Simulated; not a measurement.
CH$_{5}$AlSeSi. The species carries charge 0 and has multiplicity 1. The bonds changed during the relaxation, so this is another structure than the one it started from. The geometry is a stationary point of PBE0-D4/def2-TZVP.

```xyz
9

Al   -0.196    0.319   -1.601
C     0.563    0.639    0.180
Si   -0.282   -0.362    1.443
Se    0.987   -1.420   -0.113
H     0.696    0.626   -2.874
H    -1.756    0.038   -1.644
H     1.476    1.170    0.432
H     0.255   -0.454    2.818
H    -1.744   -0.555    1.359
```

(1) What is the dipole moment at ωB97M-V/def2-TZVPP? (An estimate is asked.)

(2) And with PBE, r2SCAN, B3LYP? (Best estimate.)

(3) Give the Mulliken charges with ωB97M-V, PBE, r2SCAN in def2-TZVPP. (An estimate is asked.)

Answers

(1) The program gave: 2.58 D, with components (-0.02, 0.47, 2.54) D in this frame, pointing from negative to positive charge.

(2) Computed: PBE 2.41 D, r2SCAN 2.53 D, B3LYP 2.52 D.

(3) Computed: 
```
atom  ωB97M-V    PBE  r2SCAN
 Al1     0.34   0.30    0.45
  C2    -0.39  -0.25   -0.33
 Si3     0.24   0.24    0.34
 Se4    -0.11  -0.08   -0.13
  H5    -0.12  -0.14   -0.17
  H6    -0.13  -0.14   -0.18
  H7     0.16   0.13    0.11
  H8     0.00  -0.04   -0.05
  H9     0.01  -0.03   -0.04
```

B3LYP here is the variant with VWN-RPA as its local correlation; programs differ in this.

Wall-clock times of runs on this molecule (9 atoms): PBE0-D4/def2-TZVPP single point, 3.4 s; wB97M-V/def2-TZVPP single point, 12 s; PBE0-D4/def2-TZVP relaxation, 32 s. They ran on 4 threads of Arm Neoverse V1. The hosts were shared, and the program was a development build.
